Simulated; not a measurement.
Program: an electronic-structure code.

Input file:

```yaml
crystal:
  periodic: [false, false, false]
  atoms:
    - { symbol: Si, position_ang: [0.353103, 0.026366, -0.126793] }
    - { symbol: H, position_ang: [0.484869, 0.279838, 1.309026] }
    - { symbol: Cl, position_ang: [2.234883, 0.189852, -0.945867] }
    - { symbol: Cl, position_ang: [-0.820512, 1.414814, -1.08714] }
    - { symbol: Cl, position_ang: [-0.300572, -1.878044, -0.54928] }
    - { symbol: O, position_ang: [-2.089806, -0.110551, 1.381644] }
    - { symbol: H, position_ang: [-2.703042, 0.456445, 0.889077] }
    - { symbol: H, position_ang: [-2.420325, -1.008421, 1.223835] }
basis:
  gaussian: { orbitals: "6-31G*" }
hamiltonian:
  xc: r2scan
neb:
  order_check: false
  images: 1
  f_tol: 0.05
  max_iterations: 8
  climbing: false
  final_atoms:
    - { symbol: Si, position_ang: [-0.47687668, -0.39951988, -0.73106987] }
    - { symbol: H, position_ang: [-0.52050174, 1.61042963, 2.84204174] }
    - { symbol: Cl, position_ang: [1.38166944, -0.74272607, 0.05136145] }
    - { symbol: Cl, position_ang: [-0.65346562, 1.53967644, -1.29784022] }
    - { symbol: Cl, position_ang: [-0.7111144, -1.62581792, -2.35131656] }
    - { symbol: O, position_ang: [-1.64546289, -0.65413311, 0.38230527] }
    - { symbol: H, position_ang: [-1.69547473, -1.53297487, 0.78844059] }
  initial_path: idpp
```

Run as:

```bash
$ dft run input.yaml --threads 4 --pin off --max-ram 5120MiB --backend cpu --events-out ev --progress --plain --runs-dir out
```

**Question.** What does the program answer?

**Answer.** The input was rejected before any iteration.

```
Error: invalid value for `neb.final_atoms`: lists 7 atoms but crystal.atoms has 8 — the final endpoint must contain the same atoms in the same order
```

The r2SCAN/6-31G* path search behind this (8 atoms in its input) lasted 0.03 s of wall time on 4 threads of Arm Neoverse V1. The host was shared with other jobs. The program was a development build.
